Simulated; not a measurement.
Q: Valence configurations of Lr (all share [Rn]). Calculated with a radial shooting solver on a logarithmic mesh with Libxc functionals: Dirac Kohn-Sham, PBE, spin-unpolarised, spherical densities, point nucleus; open shells fill j = l - 1/2 first. Order these by energy: 5f13.5 7s2 7p1.5; 5f13 6d1 7s2 7p1; 5f14 7p3; 5f14 6d1 7s2; 5f14 7s1 7p2; 5f14 6d1 7s1.5 7p0.5; 5f12 7s2 7p3; 5f14 7s2 7p1; 5f13 7s2 7p2; 5f14 6d1 7s1 7p1.

A: From the lowest, in eV above it: 5f14 6d1 7s2 0.000; 5f14 7s2 7p1 0.161; 5f14 6d1 7s1.5 7p0.5 1.711; 5f14 6d1 7s1 7p1 3.464; 5f14 7s1 7p2 3.962; 5f13.5 7s2 7p1.5 5.833; 5f14 7p3 9.189; 5f13 6d1 7s2 7p1 11.231; 5f13 7s2 7p2 13.135; 5f12 7s2 7p3 34.705. NIST lists [Rn] 5f14 7s2 7p1 as the ground configuration; this level of theory puts 5f14 6d1 7s2 lower, by 0.161 eV. The energies are those of spherical spin-averaged densities, not of single terms.

Run times: 10 timed runs behind this took 0.31 to 0.35 s of wall time each (median 0.33 s), on one thread (processor not recorded).
